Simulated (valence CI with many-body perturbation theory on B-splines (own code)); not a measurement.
The numbers below are computed, except where a source is named.
**No95+: what each term of the Hamiltonian does**

Method: relativistic CI+MBPT: five valence electrons over a frozen Dirac-Fock core [He], a basis of 9 s, 9 p, 8 d, 6 f, 3 g, 1 h functions for each j, with the one-electron correlation potential Σ1 (screened to all orders), the two-electron term Σ2, the three-electron term Σ3, Breit, model QED; selected single and double excitations, second order for the rest (own B-spline code, finite nucleus).

The last digits are not significant, and no measured levels were compared; by estimate large intervals hold to a few tenths of a per cent, small ones and those within an open d or f shell to about a per cent. Among the levels kept, up to 1500 cm⁻¹ of a level comes from second order outside the variational space, and about a tenth of that is noise between levels of different J, which matters for small intervals.

Each rung adds one term. CI alone is the Dirac-Coulomb CI over the frozen core; QED comes last and gives the full result, which names the levels. Energies are above (2s^2 2p1/2^2 2p3/2) J=3/2 on the same rung, in × 10³ cm⁻¹.

Levels are named by their leading jj configuration (3d3/2^4 stands for four electrons in 3d with j = 3/2), which in mixed levels can hold well under half, so a name can repeat and another be missing. Letters in brackets count levels of one name in rising energy.

```
                       Level  CI alone
  (2s^2 2p1/2 2p3/2^2) J=3/2     54511
  (2s^2 2p1/2 2p3/2^2) J=5/2     54872
  (2s^2 2p1/2 2p3/2^2) J=1/2     55352
  (2s 2p1/2^2 2p3/2^2) J=5/2     59400
  (2s 2p1/2^2 2p3/2^2) J=1/2     60549
  (2s 2p1/2^2 2p3/2^2) J=3/2     60700
        (2s^2 2p3/2^3) J=3/2    110157
(2s 2p1/2 2p3/2^3) J=3/2 [a]    114227
    (2s 2p1/2 2p3/2^3) J=5/2    114823
    (2s 2p1/2 2p3/2^3) J=1/2    115567
(2s 2p1/2 2p3/2^3) J=3/2 [b]    115685
     (2p1/2^2 2p3/2^3) J=3/2    120847
     (2s^2 2p1/2^2 3s) J=1/2    131382
  (2s^2 2p1/2^2 3p1/2) J=1/2    132822
  (2s^2 2p1/2^2 3p3/2) J=3/2    149021
  (2s^2 2p1/2^2 3d3/2) J=3/2    150092
```

Problem. What do these energies become with core correlation, Breit and QED?

Solution. (2s^2 2p1/2 2p3/2^2) J=3/2 53847 (-664.00); (2s^2 2p1/2 2p3/2^2) J=5/2 53985 (-886.92); (2s^2 2p1/2 2p3/2^2) J=1/2 54754 (-598.02); (2s 2p1/2^2 2p3/2^2) J=5/2 58600 (-799.99); (2s 2p1/2^2 2p3/2^2) J=1/2 59994 (-554.96); (2s 2p1/2^2 2p3/2^2) J=3/2 60011 (-688.54); (2s^2 2p3/2^3) J=3/2 108884 (-1273.3); (2s 2p1/2 2p3/2^3) J=3/2 [a] 112923 (-1304.0); (2s 2p1/2 2p3/2^3) J=5/2 113255 (-1567.4); (2s 2p1/2 2p3/2^3) J=1/2 114266 (-1301.5); (2s 2p1/2 2p3/2^3) J=3/2 [b] 114267 (-1418.2); (2p1/2^2 2p3/2^3) J=3/2 119519 (-1328.0); (2s^2 2p1/2^2 3s) J=1/2 131315 (-66.92); (2s^2 2p1/2^2 3p1/2) J=1/2 132760 (-61.49); (2s^2 2p1/2^2 3p3/2) J=3/2 148767 (-254.28); (2s^2 2p1/2^2 3d3/2) J=3/2 149817 (-275.51).

Problem. How does the ionisation energy move along the ladder, and which term matters most?

Solution. CI alone 33241, + Σ1 33242, + Σ2 33242, + Σ3 33242, + Breit 33208, + QED 33196 eV. The largest step is Breit, -34 eV. NIST lists 33200 ± 400 eV (theoretical).

Time and hardware: the run behind this needed 2.4 min on one thread of Arm Neoverse V2. The host was shared with other jobs.
